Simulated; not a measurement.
Reactions of C2H10AlNSi (`C[CH]([SiH3])[AlH][NH2]`).

Gas-phase electronic energies from the program, PBE0-D4/def2-TZVP geometries. CCSD(T)/CBS adds triple-zeta CCSD(T) − MP2 to the extrapolated MP2 energy (def2 sets, frozen cores). This one scheme is used for every species. Elements past krypton have def2 core potentials. For I outer-core shells are correlated without core-valence functions, which leaves a few kJ/mol of doubt a bond. One conformer a species, not always the lowest.

| reaction | CCSD(T)/CBS(def2) (kJ/mol) |
| --- | --- |
| `C[CH]([SiH3])[AlH][NH2]` + HI → `CC([SiH3])I` + `[NH2][AlH2]` | 32 |
| `C[CH]([SiH3])[AlH][NH2]` → `C[SiH](N)[CH2][AlH2]` | -13 |
| `C[CH]([SiH3])[AlH][NH2]` + H₂ → `[NH2][AlH][CH2][SiH3]` + CH₄ | ? |
| `C[CH]([SiH3])[AlH][NH2]` → `[CH3][AlH][NH]C[SiH3]` | ? |
| `C[CH]([SiH3])[AlH][NH2]` + `C[SiH2]Cl` → `[NH2][AlH][CH2][SiH2]Cl` + `CC[SiH3]` | -16 |
| `C[CH]([SiH3])[AlH][NH2]` → `C[NH][Al]([CH3])[SiH3]` | 24 |
| `C[CH]([SiH3])[AlH][NH2]` + `[SiH3]N[SiH3]` → `[NH2][AlH][N]([SiH3])[SiH3]` + `CC[SiH3]` | ? |
| `C[CH]([SiH3])[AlH][NH2]` + HCl → `[NH2][AlH][CH]([SiH3])Cl` + CH₄ | 8 |
| `C[CH]([SiH3])[AlH][NH2]` → `C[SiH](C)[NH][AlH2]` | -112 |
| `C[CH]([SiH3])[AlH][NH2]` + H–F → `CC(F)[SiH3]` + `[NH2][AlH2]` | 100 |

Fill in the missing values. (Best estimate.)

The program gave: `C[CH]([SiH3])[AlH][NH2]` + H₂ → `[NH2][AlH][CH2][SiH3]` + CH₄: -89.8 kJ/mol; `C[CH]([SiH3])[AlH][NH2]` → `[CH3][AlH][NH]C[SiH3]`: +46.0 kJ/mol; `C[CH]([SiH3])[AlH][NH2]` + `[SiH3]N[SiH3]` → `[NH2][AlH][N]([SiH3])[SiH3]` + `CC[SiH3]`: -103.6 kJ/mol.

Largest T1 diagnostic: 0.012, for `C[NH][Al]([CH3])[SiH3]`.

Wall-clock times of runs on species here (2 to 15 atoms): PBE0-D4/def2-TZVP relaxation (20 runs), 0.15 s to 2.1 min each; PBE0-D4/def2-TZVP vibrational analysis (13 runs), 0.15 s to 5 min each. They ran on 2 to 4 threads of various AMD EPYC, Arm Neoverse and Intel Xeon processors (where recorded). Some hosts were shared, so the times are rough. The program was a development build.
